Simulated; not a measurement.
Starting geometry of a relaxation: ReO2Cl3, start shape: pentagonal planar.

```xyz
6

Re    -0.0472    -0.1454     0.0000
Cl     2.4383    -0.1454     0.0000
Cl     0.7208     2.2185     0.0000
Cl    -2.0581     1.3156     0.0000
O     -1.5995    -1.2732     0.0000
O      0.5457    -1.9702     0.0000
```
Charge 0, spin multiplicity 1.

Method: PBE0-D3(BJ)/def2-TZVP with def2 ECPs, restricted.

After 9 energy evaluations the energy has fallen by 3.28 eV and it rearranges, and the centre is still planar and five-coordinate, with a short O···O contact of 1.41 Å. Against the intended bonding: Newly counted as bonds: O5–O6 (2.26 → 1.41 Å). The end point (C2v): first-order saddle, 96i cm⁻¹. The lowest imaginary mode moves mainly Cl3, O5, O6, Cl2, Cl4. The symmetry of the start probably held the run here.
Followed downhill from there, the structure relaxes by a further 1.04 eV and now the bonds are those of the previous point, in a shape that is five-coordinate with largest angles of 128° and 128°, with a short O···O contact of 1.43 Å (now against before: Cl–Re 2.19/2.25 against 2.25/2.28 Å; sorted bond angles differing by up to 59°; Cl–Re–O–O torsions 44/107/147° against 0/180°). The end point (Cs): minimum.

Final geometry:
```xyz
6

Re     0.0381     0.1170     0.1302
Cl     1.7624    -0.0871    -1.2966
Cl     0.6107     1.8790     1.2930
Cl    -1.4766     0.9654    -1.2970
O     -1.1455    -1.2167     0.6974
O      0.2109    -1.6577     0.6973
```

Another start of this set ends 3.49 eV lower at this level (distorted trigonal bipyramidal, trans Cl/Cl; C2v). Spin–orbit coupling is left out, which matters for heavy atoms. Bonds are judged by distance (1.2 times the sum of covalent radii, 1.32 for bridging hydrogen, 1.5 where pieces are held stiffly; atoms across a flat four-ring of two O, N, S or halogen bridges, and doubly bridged s-block atoms, are not joined).
